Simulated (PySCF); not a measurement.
**Spinor energies of At⁵⁷⁺ (astatine, charge +57)**

Start: [Ar] 3d10. Calculated with PySCF 2.14 in an uncontracted even-tempered set (17 s from 5.9 bohr⁻², ratio 2.6; 15 p from 7.7 bohr⁻², ratio 2.6; 10 d from 7.7 bohr⁻², ratio 2.6; 5 f from 7.9 bohr⁻², ratio 2.8): generalised Hartree-Fock with the X2C-1e Hamiltonian and a Gaussian nucleus; spin-orbit coupling (SO) screened by Boettger's factors.

| spinor shell | electrons | ε, screened SO (eV) | weight of nominal j (screened SO) | rms radius, screened SO (bohr) |
| --- | --- | --- | --- | --- |
| 1s1/2 | 2 | -99657.3 | 1.000 | 0.0172 |
| 2s1/2 | 2 | -20935.4 | 1.000 | 0.0693 |
| 2p1/2 | 2 | -20254.4 | 1.000 | 0.0584 |
| 2p3/2 | 4 | -17635.2 | 1.000 | 0.0670 |
| 3s1/2 | 2 | -7505.4 | 1.000 | 0.173 |
| 3p1/2 | 2 | -7206.8 | 1.000 | 0.165 |
| 3p3/2 | 4 | -6579.0 | 1.000 | 0.180 |
| 3d3/2 | 4 | -6116.5 | 1.000 | 0.157 |
| 3d5/2 | 6 | -5983.4 | 1.000 | 0.161 |

```json
{"quantity": "E (hartree)", "screened SO": "-20235.18929"}
{"quantity": "M_J", "screened SO": "0"}
{"quantity": "⟨J²⟩", "screened SO": "0.000"}
{"quantity": "⟨L²⟩", "screened SO": "0.115"}
{"quantity": "⟨S²⟩", "screened SO": "0.115"}
```

Breit and QED terms are absent; they matter most for the inner s and p1/2 levels.

Densities and radii are taken from the X2C orbitals without a picture-change correction, which distorts them close to the nucleus.

Cost: the PySCF run behind this needed 12 s of wall time on one thread of Arm Neoverse V2. The host was shared with other jobs, which can slow a run. Work shared with other runs, such as the integrals, isn't counted.
